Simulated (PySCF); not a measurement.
Species: 1,1,1-trichloro-3,3,3-trifluoropropane, C₃H₂Cl₃F₃.
SMILES with atom numbers: `[F:1][C:2]([F:3])([F:4])[CH2:5][C:6]([Cl:7])([Cl:8])[Cl:9]` (hydrogens: H10, H11 on C5)

The calculation used PySCF, PBE0-D3(BJ)/def2-SVP geometry optimisation, gas phase.

**Question.** What internal coordinates does the optimisation give?

**Answer.** 
```
          bond  length (Å)   order
  F1–C2, C2–F4       1.330  single
         C2–F3       1.338  single
         C2–C5       1.519  single
         C5–C6       1.523  single
        C6–Cl7       1.788  single
C6–Cl8, C6–Cl9       1.774  single
C5–H10, C5–H11       1.099  single
```

Bonds in one row agree within 0.01 Å and their mean is given. Orders are formal, as drawn. A selection of angles:
```
     angle  degrees
  F1–C2–F3    107.6
  F1–C2–C5    113.1
  F3–C2–C5    107.7
  C2–C5–C6    119.4
 C5–C6–Cl7    106.8
 C5–C6–Cl8    111.7
Cl7–C6–Cl8    108.7
```

Torsions: F1–C2–C5–C6 -58° (synclinal); C2–C5–C6–Cl7 -178° (antiperiplanar). The mirror-image conformer, all signs reversed, is as good.

Of the pairs four or more bonds apart, F1···Cl9 is among the closest relative to their van der Waals radii: 2.98 Å, 92 % of the sum of Bondi's values.

Point group: near Cs, missed by 0.15 Å at most; the miss may be what the optimiser left on a soft mode. Stationary, but not proved a minimum.

The PBE0-D3(BJ)/def2-SVP geometry optimisation behind this (11 atoms in its input) took 62 s of wall time on one thread of Arm Neoverse V1, with a peak memory of 0.73 GiB. The host was shared with other jobs, which can slow a run.
